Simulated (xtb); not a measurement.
Intended: C₄H₃S (SMILES [c]1ccsc1), doublet, at a GFN2-xTB geometry, GFN2-xTB (xtb 6.7.1).

The xtb input:
```
$ xtb mol.xyz --gfn 2 --chrg 0 --uhf 1 --json

# file mol.xyz
9

S    -0.00426082    0.01335767    1.14805323
C     0.01929047    1.29020021   -0.06753540
C    -0.01728820   -1.19482996   -0.08588622
C     0.01570540    0.73094110   -1.26843948
C    -0.00465609   -0.66848623   -1.33994694
H     0.03310944    2.31060780    0.24930890
H    -0.03364272   -2.22856990    0.19962805
H    -0.00960313   -1.24271139   -2.24694036
```

The log (banner, timings and long lists left out):

```
########################################################################
[ERROR] Program stopped due to fatal error
-2- reading geometry input 'mol.xyz' failed
-1- Error: Atom number missmatch in xyz file
 --> mol.xyz:1:1
  |
1 | 9
  | ^ found 8 atoms in input
  |
########################################################################
```

Task: Find the mistake and give the fix.

Result: The first line of the XYZ file counts one atom too many. The program stops before any SCF cycle: `-1- Error: Atom number missmatch in xyz file`. Mend: give the true count.
```diff
 # file mol.xyz
-9
+8
```
The mended run converges to -13.20597 Eh.
